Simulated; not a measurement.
Correlation energies from several functionals, in hartree. Species: Sb4+ [Kr] 4d10 5s1; Ac2+ [Rn] 7s1. Method: non-relativistic Kohn-Sham, PBE, spin-polarised, spherical densities, point nucleus; computed with a radial shooting solver on a logarithmic mesh with Libxc functionals. Every spin shell is full or empty, so the densities are truly spherical. Functionals are evaluated on that one density, not self-consistently.

functional     Sb4+     Ac2+
PW92        -4.6719  -9.2125
VWN5        -4.6926  -9.2489
Wigner      -2.5232  -4.6895
Chachiyo    -4.6129  -9.1163
PBE         -2.5920  -5.4383
PBEsol      -2.9291  -6.0819
LYP         -2.4524  -4.7573
P86         -2.9328  -6.1158
PW91        -2.8055  -5.8345
AM05        -4.3580  -8.6955
TPSS        -2.5925  -5.4339
revTPSS     -2.6194  -5.4777
r2SCAN      -2.5881  -5.4966
B95         -3.1869  -6.7952
Tao-Mo      -2.5065  -5.3214

Of two timed runs behind this, the shorter took 0.23 s of wall time and the longer 0.35 s, on one thread (processor not recorded).
